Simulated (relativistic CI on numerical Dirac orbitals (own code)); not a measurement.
Radial Dirac CI calculation of Og7+: levels, rates and radial parameters.

Command:

```sh
python run_levels.py task.json out
```

Input:

```
atom Og  Z=118  charge=7  electrons=111
nucleus A=295  rms_radius_fm=6.1352
hamiltonian dirac-coulomb  breit=on  qed=on  c_scale=1
orbitals kli  potential=per-configuration
slater_scale 1
correlation none
mixing on
configurations
  [Rn] 5f14 6d10 7s
  [Rn] 5f14 6d9 7s2
  [Rn] 5f14 6d10 7p
  [Rn] 5f14 6d10 7d
  [Rn] 5f14 6d9 6f 7s
  [Rn] 5f14 6d8 7s 7p2
  [Rn] 5f14 6d8 7s2 7p
  [Rn] 5f14 6d9 7s 7p
  [Rn] 5f14 6d10 7f
  [Rn] 5f14 6d10 6f
  [Rn] 5f14 6d9 7p2
  [Rn] 5f14 6d10 7g
  [Rn] 5f14 6d10 8s
  [Rn] 5f14 6d8 6f2 7s
  [Rn] 5f14 6d8 6f 7s2
  [Rn] 5f14 6d9 6g 7s
  [Rn] 5f14 6d8 7s2 7d
  [Rn] 5f14 6d8 7s 7d2
  [Rn] 5f14 6d10 8p
  [Rn] 5f14 6d9 6f 7p
  [Rn] 5f14 6d9 7s 7d
  [Rn] 5f14 6d9 7s 8s
  [Rn] 5f14 5g 6d10
  [Rn] 5f14 6d9 7p 7d
  [Rn] 5f14 5g 6d8 7s2
  [Rn] 5f14 5g2 6d8 7s
  [Rn] 5f14 6d8 7s2 7f
  [Rn] 5f14 6d8 6f 7s 7p
  [Rn] 5f14 6d10 9s
  [Rn] 5f14 6d8 7s 7f2
  [Rn] 5f14 6d9 7s 8p
  [Rn] 5f14 6d9 6f2
  [Rn] 5f14 6d8 6g 7s2
  [Rn] 5f14 6d10 6g
  [Rn] 5f14 6d8 7s 7p 7d
  [Rn] 5f14 6d10 9p
  [Rn] 5f14 5g 6d9 7s
  [Rn] 5f14 5g 6d9 7p
  [Rn] 5f14 6d8 6g2 7s
  [Rn] 5f14 6d9 6f 7d
end
```

Hardware: one thread of Neoverse-V1, on a shared host. Rates were computed among at most 500 levels.

(1) How large is the problem, and how long does it take?

## Answers

(1) 8031 determinants at the lowest M give 8031 levels; 370 SCF iterations in all; about 15 s of CPU and 0.43 GiB at the peak.
